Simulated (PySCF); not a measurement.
C5H7N. Atoms are numbered in the order given.

```xyz
13

C      2.0756     0.0245     0.0000
N      0.6289    -0.0364     0.0000
C     -0.1711    -0.0133     1.1246
C     -1.4997     0.0147     0.7140
C     -1.4997     0.0147    -0.7140
C     -0.1711    -0.0133    -1.1246
H      2.4742    -0.4891    -0.8961
H      2.4484     1.0716     0.0000
H      2.4742    -0.4891     0.8961
H      0.2732    -0.0220     2.1263
H     -2.3745     0.0209     1.3741
H     -2.3745     0.0209    -1.3741
H      0.2732    -0.0220    -2.1263
```

Geometry optimised at PBE-D3(BJ)/def2-SVP.

The numbers are results of B3LYP/def2-TZVP run with PySCF, not measurements.

ESP charges are fitted to the potential on shells at 1.4 to 2.0 van der Waals radii. Atomic charges (e):

```json
[
 {"atom": "C1", "Löwdin": "-0.28", "meta-Löwdin": "-0.22", "IAO": "-0.29", "ESP fit": "-0.52", "Mulliken": "-0.27"},
 {"atom": "N2", "Löwdin": "0.21", "meta-Löwdin": "-0.02", "IAO": "-0.07", "ESP fit": "0.45", "Mulliken": "-0.01"},
 {"atom": "C3", "Löwdin": "-0.22", "meta-Löwdin": "-0.11", "IAO": "-0.12", "ESP fit": "-0.35", "Mulliken": "-0.11"},
 {"atom": "C4", "Löwdin": "-0.20", "meta-Löwdin": "-0.19", "IAO": "-0.22", "ESP fit": "-0.23", "Mulliken": "-0.17"},
 {"atom": "C5", "Löwdin": "-0.20", "meta-Löwdin": "-0.19", "IAO": "-0.22", "ESP fit": "-0.23", "Mulliken": "-0.17"},
 {"atom": "C6", "Löwdin": "-0.22", "meta-Löwdin": "-0.11", "IAO": "-0.12", "ESP fit": "-0.35", "Mulliken": "-0.11"},
 {"atom": "H7", "Löwdin": "0.12", "meta-Löwdin": "0.12", "IAO": "0.15", "ESP fit": "0.16", "Mulliken": "0.13"},
 {"atom": "H8", "Löwdin": "0.12", "meta-Löwdin": "0.11", "IAO": "0.14", "ESP fit": "0.16", "Mulliken": "0.13"},
 {"atom": "H9", "Löwdin": "0.12", "meta-Löwdin": "0.12", "IAO": "0.15", "ESP fit": "0.16", "Mulliken": "0.13"},
 {"atom": "H10", "Löwdin": "0.13", "meta-Löwdin": "0.12", "IAO": "0.15", "ESP fit": "0.20", "Mulliken": "0.13"},
 {"atom": "H11", "Löwdin": "0.13", "meta-Löwdin": "0.12", "IAO": "0.15", "ESP fit": "0.18", "Mulliken": "0.11"},
 {"atom": "H12", "Löwdin": "0.13", "meta-Löwdin": "0.12", "IAO": "0.15", "ESP fit": "0.18", "Mulliken": "0.11"},
 {"atom": "H13", "Löwdin": "0.13", "meta-Löwdin": "0.12", "IAO": "0.15", "ESP fit": "0.20", "Mulliken": "0.13"}
]
```

Computed Mayer and Wiberg (Löwdin basis) orders of the bonds:
```csv
bond,Mayer,Wiberg
C1–N2,0.93,1.26
N2–C3,1.18,1.41
C3–C4,1.57,1.71
C4–C5,1.36,1.48
N2–C6,1.18,1.41
C5–C6,1.57,1.71
C1–H7,0.97,0.91
C1–H8,0.96,0.92
C1–H9,0.97,0.91
C3–H10,0.95,0.87
C4–H11,0.97,0.85
C5–H12,0.97,0.85
C6–H13,0.95,0.87
```
